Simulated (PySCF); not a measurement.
Ground-state electric properties of a mixed set of molecules.

All values: CAM-B3LYP/def2-SVPD (PySCF) at GFN2-xTB geometries, gas phase, one conformer each. Core orbitals are frozen in the response; Δα² is half the sum of the squared differences of the principal polarisabilities.

(1) Rank by dipole moment, lowest first.
A. `[O:1]=[C:2]1[O:3][CH2:4][C@:5]([F:6])([CH2:7][Cl:8])[O:9]1` with C4–C5–C7–Cl8 50°
B. `[F:1][CH2:2][c:3]1[cH:4][cH:5][c:6](=[S:7])[o:8][cH:9]1` with F1–C2–C3–C4 54°
C. `[F:1][SiH2:2][C@:3]([F:4])([Cl:5])[CH2:6][SiH3:7]` with F1–Si2–C3–F4 -165°, Si2–C3–C6–Si7 -70°
D. `[CH3:1][c:2]1[cH:3][cH:4][c:5]([C:6](=[O:7])[F:8])[s:9]1` with C4–C5–C6–O7 180°
E. `c1cpc(pc1Cl)Cl`

(2) Rank by HOMO energy, highest first.
A. `Cc1ccc(C(=O)F)s1`
B. `F[SiH2][C@](F)(Cl)C[SiH3]`
C. `Clc1ccpc(Cl)p1`
D. `FCc1ccc(=S)oc1`
E. `O=C1OC[C@](F)(CCl)O1`

(3) Rank by HOMO–LUMO gap, highest first.
A. `O=C1OC[C@](F)(CCl)O1`
B. `FCc1ccc(=S)oc1`
C. `Cc1ccc(C(=O)F)s1`
D. `F[SiH2][C@](F)(Cl)C[SiH3]`
E. `Clc1ccpc(Cl)p1`

Results:

(1) C (1.44 D), E (2.20 D), A (3.58 D), B (4.58 D), D (5.36 D).

(2) D (-7.75 eV), C (-8.51 eV), A (-8.66 eV), B (-9.91 eV), E (-10.79 eV).

(3) A (11.42 eV), D (10.36 eV), C (7.54 eV), E (6.90 eV), B (6.34 eV).

All values together:

```csv
SMILES,formula,μ (D),HOMO (eV),LUMO (eV),α (Å³),Δα (Å³),electrons,α per electron (Å³)
Clc1ccpc(Cl)p1,C4H2Cl2P2,2.20,-8.51,-1.61,18.51,12.32,90,0.206
FCc1ccc(=S)oc1,C6H5FOS,4.58,-7.75,-1.41,15.43,13.41,74,0.209
F[SiH2][C@](F)(Cl)C[SiH3],C2H7ClF2Si2,1.44,-9.91,0.45,13.41,3.81,82,0.164
Cc1ccc(C(=O)F)s1,C6H5FOS,5.36,-8.66,-1.11,13.72,8.86,74,0.185
O=C1OC[C@](F)(CCl)O1,C4H4ClFO3,3.58,-10.79,0.63,10.23,4.64,78,0.131
```

Conformers: `[F:1][CH2:2][c:3]1[cH:4][cH:5][c:6](=[S:7])[o:8][cH:9]1` with F1–C2–C3–C4 54°; `[F:1][SiH2:2][C@:3]([F:4])([Cl:5])[CH2:6][SiH3:7]` with F1–Si2–C3–F4 -165°, Si2–C3–C6–Si7 -70°; `[CH3:1][c:2]1[cH:3][cH:4][c:5]([C:6](=[O:7])[F:8])[s:9]1` with C4–C5–C6–O7 180°; `[O:1]=[C:2]1[O:3][CH2:4][C@:5]([F:6])([CH2:7][Cl:8])[O:9]1` with C4–C5–C7–Cl8 50°.

Time and hardware: 5 timed runs behind this (TDDFT CAM-B3LYP/def2-SVPD; inputs of 10 to 14 atoms) took 92 s to 2.3 min of wall time each (median 1.7 min), on one thread of Arm Neoverse N1 (where recorded). Some hosts were shared, so the times are rough.
